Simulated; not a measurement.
## Abstraction of Cl: CHBrCl2 + CH7Si2 → CHBrCl + CH7ClSi2

Species: CHBrCl2 (bromodichloromethane) `ClC(Cl)Br`, singlet; CH7Si2 `[SiH2]C[SiH3]`, doublet; CHBrCl `Cl[CH]Br`, doublet; CH7ClSi2 `[SiH3]C[SiH2]Cl`, singlet. A radical takes Cl: the energy is the difference in strength between the C–Cl bond broken and the Si–Cl bond made.

Shapes, held fixed at every level: PBE0-D4/def2-TZVP. Flexible molecules stand in one conformer, not always the lowest. Programs: an electronic-structure code. The zero-point and thermal change to 298 K, harmonic and unscaled (PBE0-D4/def2-TZVP), is -0.2 kJ/mol.

```
               level                    kind  ΔH(298 K) (kJ/mol)  less CCSD(T)/def2-TZVPP core time (sum over the molecules)
r2SCAN-D4/def2-TZVPP                meta-GGA              -165.1                     -7.7                               86 s
 B3LYP-D4/def2-TZVPP           global hybrid              -161.3                     -3.9                               71 s
 BHLYP-D4/def2-TZVPP           global hybrid              -174.3                    -16.9                               55 s
  PBE0-D4/def2-TZVPP           global hybrid              -156.8                     +0.6                               52 s
  wB97M-V/def2-TZVPP  range-separated hybrid              -164.5                     -7.1                            3.1 min
       CCSD/def2-SVP   coupled cluster or CI              -153.1                     +4.3                                  –
     CCSD/def2-TZVPP   coupled cluster or CI              -163.0                     -5.6                                  –
  CCSD(T)/def2-TZVPP   coupled cluster or CI              -157.4                      0.0                             23 min
```

The highest level, CCSD(T)/def2-TZVPP, gives ΔH(298 K) = -157.4 kJ/mol; the levels span -174.3 to -153.1. The column of differences is taken from that level and isn't an error. No measured value is set beside it here. Open shells run unrestricted. Relativity is left out for Br. Outer-core shells of Br are correlated in most correlated rows, in sets that cover them unevenly. Core time is wall time times threads, on shared x86 and Arm servers, and rough.

Cost: 32 timed runs behind this (inputs of 4 to 11 atoms) took 1.5 s to 3.5 min of wall time each (median 5.5 s), on 2 to 4 threads of Arm Neoverse V1 or Intel Xeon Platinum 8581C (where recorded). Of these: PBE0-D4/def2-TZVPP single point (4 runs), 1.7 to 5.5 s each; BHLYP-D4/def2-TZVPP single point (4 runs), 2 to 5.5 s each; B3LYP-D4/def2-TZVPP single point (4 runs), 2.1 to 8 s each; r2SCAN-D4/def2-TZVPP single point (4 runs), 2.4 to 8 s each; PBE0-D4/def2-TZVP vibrational analysis (4 runs), 32 s to 3.5 min each; CCSD(T)/def2-TZVPP single point (4 runs), 15 s to 2.6 min each. The times give a sense of scale, and aren't a controlled comparison. Some hosts were shared with other jobs. The program was a development build.
